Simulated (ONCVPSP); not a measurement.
# How hard is this Fe ONCV potential?

```json
{"Element": "iron (Fe)", "Generator": "ONCVPSP 4.0.1", "Type": "optimised norm-conserving Vanderbilt (ONCV)", "Functional": "PBE", "Relativity": "non-relativistic", "Frozen core": "[Ne]", "Valence charge": "16", "Reference configuration": "3s2 3p6 3d6 (charge +2)", "Partial waves": "3s: rc 1.25 bohr, ncon 5, nbas 9, qcut 10.3 1/bohr, 2 projectors, debl 3.4 Ha; 3p: rc 0.75 bohr, ncon 3, nbas 7, qcut 9.5 1/bohr, 2 projectors, debl 3.4 Ha; 3d: rc 1.40 bohr, ncon 4, nbas 9, qcut 13 1/bohr, 2 projectors, debl 0.9 Ha", "Local potential": "polynomial inside 0.75 bohr (lpopt 4, dvloc0 6 Ha)", "Core correction": "Teter function, fcfact 2, rcfact 1.55"}
```

In the s channel the program set the typed energies aside and used -4.053, 0.250 Ha. In the d channel the program set the typed energies aside and used -0.951, 0.250 Ha.

Q: For each optimised wave give the share of its norm inside rc, the residual kinetic energy above qcut (Ha) and the cutoffs (Ha) for errors of 10, 1, 0.1 and 0.01 mHa per electron.

A:

| wave | norm inside rc | residual KE | 10 mHa | 1 mHa | 0.1 mHa | 0.01 mHa |
| --- | --- | --- | --- | --- | --- | --- |
| 3s | 0.910 | 1.6e-05 | 31.9 | 40.7 | 47.4 | 65.9 |
| s projector 2 | 0.032 | 4.9e-06 | 21.5 | 34.6 | 43.6 | 50.9 |
| 3p | 0.417 | 1.9e-03 | 24.2 | 80.9 | 279.9 | not reached |
| p projector 2 | 0.024 | 2.0e-04 | 18.3 | 25.8 | 82.5 | 385.5 |
| 3d | 0.769 | 2.8e-08 | 47.5 | 57.4 | 65.6 | 72.3 |
| d projector 2 | 0.098 | 3.8e-08 | 43.1 | 54.9 | 64.2 | 71.8 |

The occupied waves need 81 Ha and 280 Ha for 1 and 0.1 mHa.

The ONCVPSP run behind this took 5.2 s on one thread (processor not recorded).
